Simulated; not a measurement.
Ds, configuration [Rn] 5f14 6d9 7p1 (a chosen configuration; the ground configuration is not known). All-electron calculation, Dirac Kohn-Sham, PBE, spin-unpolarised, spherical densities, finite nucleus; open shells fill j = l - 1/2 first; Fermi nuclear charge, rms radius 6.05 fm (estimated from 0.836 A^(1/3) + 0.57 fm). Program: a radial shooting solver on a logarithmic mesh with Libxc functionals.

Unscreened Slater integrals over Kohn-Sham orbitals (cm^-1). Large and small components are both included. Empty in this configuration: 7s1/2.

| integral | value |
|---|---|
| F0(7p1/2,7p1/2) | 56299 |
| F0(7p1/2,6d5/2) | 68091 |
| G3(7p1/2,6d5/2) | 15550 |
| F0(7p1/2,6d3/2) | 69286 |
| G1(7p1/2,6d3/2) | 19241 |
| F0(7p1/2,6p3/2) | 72189 |
| G2(7p1/2,6p3/2) | 4584.6 |
| F0(7p1/2,7s1/2) | 63772 |
| G1(7p1/2,7s1/2) | 39685 |
| F0(6d5/2,6d5/2) | 99921 |
| F2(6d5/2,6d5/2) | 51562 |
| F4(6d5/2,6d5/2) | 33948 |
| F0(6d5/2,6d3/2) | 104360 |
| F2(6d5/2,6d3/2) | 53881 |
| G2(6d5/2,6d3/2) | 53565 |
| G4(6d5/2,6d3/2) | 35400 |
| F0(6d5/2,6p3/2) | 117890 |
| F2(6d5/2,6p3/2) | 56072 |
| G1(6d5/2,6p3/2) | 63125 |
| G3(6d5/2,6p3/2) | 39380 |
| F0(6d5/2,7s1/2) | 84044 |
| G2(6d5/2,7s1/2) | 32314 |
| F0(6d3/2,6d3/2) | 109460 |
| F2(6d3/2,6d3/2) | 57084 |
| F0(6d3/2,6p3/2) | 125470 |
| F2(6d3/2,6p3/2) | 62561 |
| G1(6d3/2,6p3/2) | 74444 |
| G3(6d3/2,6p3/2) | 46401 |
| F0(6d3/2,7s1/2) | 86363 |
| G2(6d3/2,7s1/2) | 28940 |
| F0(6p3/2,6p3/2) | 152110 |
| F2(6p3/2,6p3/2) | 83189 |
| F0(6p3/2,7s1/2) | 92409 |
| G1(6p3/2,7s1/2) | 12766 |
| F0(7s1/2,7s1/2) | 75567 |

The calculation behind this took 0.31 s of wall time on one thread (processor not recorded).
